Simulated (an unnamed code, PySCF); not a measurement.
Reaction 2 R1 → P1, each structure at its B3LYP-D3(BJ)/def2-TZVP stationary point, reached from a drawn start (curvature not checked).
P1, F2H2 (SMILES F.F) (charge 0, multiplicity 1):
```xyz
4

F     -1.667    -0.108     0.000
H     -0.756    -0.305     0.000
F      1.047    -0.227     0.000
H      1.377     0.640     0.000
```
R1: HF (SMILES F), charge 0, multiplicity 1.

P less R. No zero-point or thermal terms. One arrangement of each flexible species, with no search for the lowest. No counterpoise correction.

Frozen-core correlation throughout.

The values were computed with the unnamed code (Gaussian basis) for Hartree–Fock, density functionals and correlated methods; PySCF for the D3/D4 terms. All values are computed, each at the level named.

```
level                      reaction energy (meV)
-------------------------  ---------------------
HF/aug-cc-pVQZ                            -149.3
BLYP/def2-TZVPPD                          -175.9
r2SCAN/def2-TZVPPD                        -217.4
r2SCAN-D4/def2-TZVPPD                     -219.8
B3LYP-D4/def2-TZVPPD                      -205.2
CAM-B3LYP-D4/def2-TZVPPD                  -230.1
B2PLYP-D3(BJ)/def2-TZVPPD                 -204.2
CCSD/aug-cc-pVTZ                          -198.5
CCSD(T)/aug-cc-pVTZ                   (withheld)
```

Question: Fill in the missing entries.

Answer: 
- CCSD(T)/aug-cc-pVTZ, reaction energy (meV): -207.8

The unnamed code is an electronic-structure program.
